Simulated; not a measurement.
Q: These are the eigenvalues of the occupied orbitals of an atom or ion with whole-number occupations (hartree). Method: Dirac Kohn-Sham, BP86, spin-unpolarised, spherical densities, point nucleus; computed with a radial shooting solver on a logarithmic mesh with Libxc functionals.

| orbital | eigenvalue |
|---|---|
| 1s1/2 | -4606.705 |
| 2s1/2 | -871.0124 |
| 2p1/2 | -840.4630 |
| 2p3/2 | -675.0727 |
| 3s1/2 | -222.2326 |
| 3p1/2 | -208.3976 |
| 3p3/2 | -169.9641 |
| 3d3/2 | -148.4472 |
| 3d5/2 | -140.8023 |
| 4s1/2 | -57.79765 |
| 4p1/2 | -51.51528 |
| 4p3/2 | -41.33354 |
| 4d3/2 | -31.45256 |
| 4d5/2 | -29.60245 |
| 4f5/2 | -16.60008 |
| 4f7/2 | -16.10470 |
| 5s1/2 | -13.12759 |
| 5p1/2 | -10.63346 |
| 5p3/2 | -8.13139 |
| 5d3/2 | -4.50217 |
| 5d5/2 | -4.13062 |
| 6s1/2 | -2.08601 |
| 6p1/2 | -1.36755 |
| 6p3/2 | -0.97980 |
| 7s1/2 | -0.33842 |
| 5f5/2 | -0.33610 |
| 5f7/2 | -0.29405 |

Which element is it, and in what charge state? The configuration may be excited. Open shells, if any, fill j = l - 1/2 first.

A: Z = 95, americium, charge +1: Am+ in [Rn] 5f7 7s1. The list shows which subshells hold electrons but not how many an open one holds; the 1s level, -4606.7 hartree, gives Z - s = 96.0 by -(Z - s)^2/2, which with screening and relativity narrows Z to a few neighbours, and the depths of the outer levels then fix element, charge and occupations together.

Time and hardware: the calculation behind this needed 0.26 s of wall time on one thread (processor not recorded).
